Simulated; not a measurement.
Reactions of B2ClH6NSi (`B[SiH](Cl)BN`).

Program: an electronic-structure code. Geometries: PBE0-D4/def2-TZVP. ΔE: electronic, gas phase. CCSD(T)/CBS is the MP2 limit (def2-TZVPP, def2-QZVPP) plus CCSD(T) − MP2 in def2-TZVPP, frozen cores. This one scheme is used for every species. Functionals use def2-TZVPP. def2 core potentials past Kr. For Ga, Sn outer-core shells are correlated without core-valence functions, which leaves a few kJ/mol of doubt a bond. Scalar relativity is left out up to krypton. One conformer a species, not always the lowest.

| reaction | CCSD(T)/CBS(def2) (kcal/mol) |
| --- | --- |
| `B[SiH](Cl)BN` + `B[SiH2]O` → `B[SiH](B)O` + `NB[SiH2]Cl` | ? |
| `B[SiH](Cl)BN` + `CS[SiH2]O` → `BO[SiH2]SC` + `NB[SiH2]Cl` | -33.9 |
| `B[SiH](Cl)BN` + `[SnH4]` → `B[SiH](Cl)[SnH3]` + `BN` | ? |
| `B[SiH](Cl)BN` + H₂S → `BS` + `NB[SiH2]Cl` | -25.5 |
| `B[SiH](Cl)BN` + `[CH3][AlH][OH]` → `[CH3][AlH][O]BN` + `B[SiH2]Cl` | ? |
| `B[SiH](Cl)BN` + `O[SiH3]` → `NBO[SiH3]` + `B[SiH2]Cl` | -28.4 |
| `B[SiH](Cl)BN` + `[SiH3][GaH][SH]` → `B[S][GaH][SiH3]` + `NB[SiH2]Cl` | -21.9 |
| `B[SiH](Cl)BN` + `PS` → `NBPS` + `B[SiH2]Cl` | -1.2 |
| `B[SiH](Cl)BN` + `CCN` → `CCNBN` + `B[SiH2]Cl` | -22.7 |
| `B[SiH](Cl)BN` + `CBN` → `CBNBN` + `B[SiH2]Cl` | -18.0 |

Problem. Fill in the missing values. (Estimate.)

Solution. The calculation gave: `B[SiH](Cl)BN` + `B[SiH2]O` → `B[SiH](B)O` + `NB[SiH2]Cl`: +2.6 kcal/mol; `B[SiH](Cl)BN` + `[SnH4]` → `B[SiH](Cl)[SnH3]` + `BN`: -9.4 kcal/mol; `B[SiH](Cl)BN` + `[CH3][AlH][OH]` → `[CH3][AlH][O]BN` + `B[SiH2]Cl`: -27.6 kcal/mol.

Largest T1 diagnostic: 0.015, for `BS`.

Wall-clock times of runs on species here (3 to 14 atoms): PBE0-D4/def2-TZVPP single point (24 runs), 0.25 to 6 s each on 2 to 4 threads; PBE0-D4/def2-TZVP vibrational analysis (21 runs), 2.9 s to 5.3 min each on 2 to 4 threads, plus one NVIDIA H100 GPU for one of the runs. They ran on various AMD EPYC, Arm Neoverse and Intel Xeon processors (where recorded). Some hosts and some GPUs were shared, so the times are rough. The program was a development build.
